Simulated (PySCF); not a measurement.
C6H5FOS.
Atom-mapped SMILES: `[CH3:1][c:2]1[cH:3][cH:4][c:5]([C:6](=[O:7])[F:8])[s:9]1`

Probes without a nucleus sit at each ring's centroid and 1 Å off its mean plane on both sides; NICS is minus the shielding there, NICSzz its component along the normal. Level: GIAO PBE0/pcSseg-1 (PySCF, non-relativistic, gas phase) on the GFN2-xTB geometry, one conformer.

Ring bond lengths (Å), with Mayer bond orders in brackets: C2–C3 1.370 (1.50), C3–C4 1.399 (1.31), C4–C5 1.376 (1.45), C5–S9 1.736 (1.11), S9–C2 1.726 (1.19).

Give the NICS values of each ring in ppm.

| ring | type | NICS(0) | NICS(1), two faces | NICS(1)zz, two faces | rms pucker (Å) | centre to ring atoms, mean (Å) |
| --- | --- | --- | --- | --- | --- | --- |
| C2–C3–C4–C5–S9 | 5-membered ring with S; formal bonds all aromatic | -11.2 | -10.4 / -10.4 | -22.6 / -22.6 | 0.00 | 1.29 |

What can be read from them?

- C2–C3–C4–C5–S9: mean NICS(1)zz -22.6 ppm, shielded, aromatic by this magnetic criterion (flat ring, no four-coordinate atom).

What does the geometric index give? HOMA = 1 − mean of α(R − Ropt)² over the ring bonds, with Krygowski's 1993 parameters (CC: Ropt 1.388 Å, α 257.7 Å⁻²; CS: Ropt 1.677 Å, α 94.09 Å⁻²).

- C2–C3–C4–C5–S9: HOMA 0.86; the largest term is that of C5–S9, α(R − Ropt)² = 0.33. The geometric and the magnetic index point the same way.

At the second NICS(1) probe listed for ring C2–C3–C4–C5–S9, 1 Å off the ring, how large is the induced field along the normal in 1 T applied along it?

NICSzz × B0 = -22.6 ppm × 1 T = -23 μT, against the applied field.

Shape of the structure used: `[CH3:1][c:2]1[cH:3][cH:4][c:5]([C:6](=[O:7])[F:8])[s:9]1`: C4–C5–C6–O7 180°.

The PBE0/pcSseg-1 NMR shielding run behind this (14 atoms in its input) took 33 s on one thread of Arm Neoverse V1, with a peak memory of 0.76 GiB. The host was shared with other jobs.
